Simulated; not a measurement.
Reactions of CH6FNO2Si (`NC(O)(F)O[SiH3]`).

Gas-phase electronic energies from the program, PBE0-D4/def2-TZVP geometries. CBS: MP2 limit from def2 TZ/QZ plus the TZ coupled-cluster correction, frozen cores. This one scheme is used for every species. Functionals use def2-TZVPP. B3LYP here is the variant with VWN-RPA as its local correlation; programs differ in this. For As outer-core shells are correlated without core-valence functions, which leaves a few kJ/mol of doubt a bond. Scalar relativity is left out up to krypton. Each species was taken in one conformer, which may not be the lowest.

```json
{"reaction": "`NC(O)(F)O[SiH3]` + `CO[AsH2]` → `CO[AsH][SiH3]` + `NC(O)(O)F`", "B3LYP-D4 (eV)": "0.67", "CCSD/CBS(def2) (eV)": "0.70", "CCSD(T)/CBS(def2) (eV)": "0.68"}
{"reaction": "`NC(O)(F)O[SiH3]` + `C[SiH](O)S` → `C[SiH](S)O[SiH3]` + `NC(O)(O)F`", "B3LYP-D4 (eV)": "-0.24", "CCSD/CBS(def2) (eV)": "-0.23", "CCSD(T)/CBS(def2) (eV)": "-0.23"}
{"reaction": "`NC(O)(F)O[SiH3]` + `CC=N` → `C/C=N\\[SiH3]` + `NC(O)(O)F`", "B3LYP-D4 (eV)": "0.50", "CCSD/CBS(def2) (eV)": "0.56", "CCSD(T)/CBS(def2) (eV)": "0.54"}
{"reaction": "`NC(O)(F)O[SiH3]` + `CNB[SiH3]` → `CN([SiH3])B[SiH3]` + `NC(O)(O)F`", "B3LYP-D4 (eV)": "0.58", "CCSD/CBS(def2) (eV)": "0.57", "CCSD(T)/CBS(def2) (eV)": "0.54"}
{"reaction": "`NC(O)(F)O[SiH3]` + H₂ → `NC(O)O[SiH3]` + H–F", "B3LYP-D4 (eV)": "-0.29", "CCSD/CBS(def2) (eV)": "-0.42", "CCSD(T)/CBS(def2) (eV)": "-0.39"}
{"reaction": "`NC(O)(F)O[SiH3]` + H–F → `NC(O)(F)F` + silanol", "B3LYP-D4 (eV)": "0.00", "CCSD/CBS(def2) (eV)": "0.06", "CCSD(T)/CBS(def2) (eV)": "0.08"}
```

Largest T1 diagnostic: 0.014, for `CNB[SiH3]`.

Wall-clock times of runs on species here (2 to 15 atoms): PBE0-D4/def2-TZVPP single point (15 runs), 0.05 to 8 s each on 2 to 4 threads; CCSD(T)/def2-TZVPP single point (15 runs), 0.1 s to 9.9 min each on 2 to 4 threads, plus one NVIDIA H100 GPU for one of the runs. They ran on various AMD EPYC, Arm Neoverse and Intel Xeon processors (where recorded). Some hosts and some GPUs were shared, and the program was a development build.
